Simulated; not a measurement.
Species: Bh0.9+. Configuration: [Rn] 5f14 6d5 7s1.1 (fractional occupations, a model configuration).

Method: scalar-relativistic Kohn-Sham, r2SCAN, spin-unpolarised, spherical densities, finite nucleus; meta-GGA in the generalised Kohn-Sham scheme; Fermi nuclear charge, rms radius 5.97 fm (estimated from 0.836 A^(1/3) + 0.57 fm); computed with a radial shooting solver on a logarithmic mesh with Libxc functionals.

Energy parts (hartree):
part                        energy
total                  -41484.6581
kinetic                 52914.8923
electron-nucleus      -108751.7532
Hartree                 14976.9527
exchange-correlation     -624.7500

Orbitals (lengths in bohr, moments of r in powers of bohr; <r^-3> diverges for s and p1/2; r(90%) holds 90 % of the orbital's charge):
| orbital | occ. | eigenvalue (hartree) | <r^2> | <1/r> | r(90%) | <r^-3> |
|---|---|---|---|---|---|---|
| 1s | 2 | -6249.010 | 0.0001649 | 166.9 | 0.0202 | - |
| 2s | 2 | -1245.847 | 0.002411 | 39.44 | 0.0707 | - |
| 2p | 6 | -965.4892 | 0.002397 | 29.47 | 0.0725 | 93310 |
| 3s | 2 | -330.2396 | 0.01558 | 14.23 | 0.172 | - |
| 3p | 6 | -254.6996 | 0.01807 | 11.51 | 0.187 | 24110 |
| 3d | 10 | -204.1053 | 0.01534 | 10.43 | 0.177 | 2256 |
| 4s | 2 | -92.17482 | 0.06988 | 6.227 | 0.355 | - |
| 4p | 6 | -67.62704 | 0.08609 | 5.200 | 0.397 | 6859 |
| 4d | 10 | -48.26007 | 0.09296 | 4.666 | 0.419 | 601.7 |
| 4f | 14 | -29.62013 | 0.08551 | 4.312 | 0.415 | 140.3 |
| 5s | 2 | -22.83373 | 0.2775 | 2.908 | 0.701 | - |
| 5p | 6 | -14.84854 | 0.3650 | 2.425 | 0.808 | 1853 |
| 5d | 10 | -7.95848 | 0.4779 | 2.061 | 0.938 | 141.3 |
| 6s | 2 | -3.90483 | 1.246 | 1.278 | 1.50 | - |
| 6p | 6 | -1.91155 | 1.996 | 0.9779 | 1.92 | 319.8 |
| 5f | 14 | -1.61687 | 0.8130 | 1.577 | 1.28 | 21.58 |
| 7s | 1.1 | -0.49915 | 8.449 | 0.4608 | 3.97 | - |
| 6d | 5 | -0.41215 | 5.128 | 0.6156 | 3.23 | 11.44 |

The highest occupied level is 6d at -11.215 eV. The density falls to 0.001 e/bohr^3 at r = 4.36 bohr. Summed over all electrons, <r^2> = 71.40 bohr^2, which gives a Langevin (diamagnetic) susceptibility term of -56.6 x 10^-6 cm^3/mol.

Cost: the run behind this took 0.16 s of wall time on one thread (processor not recorded).
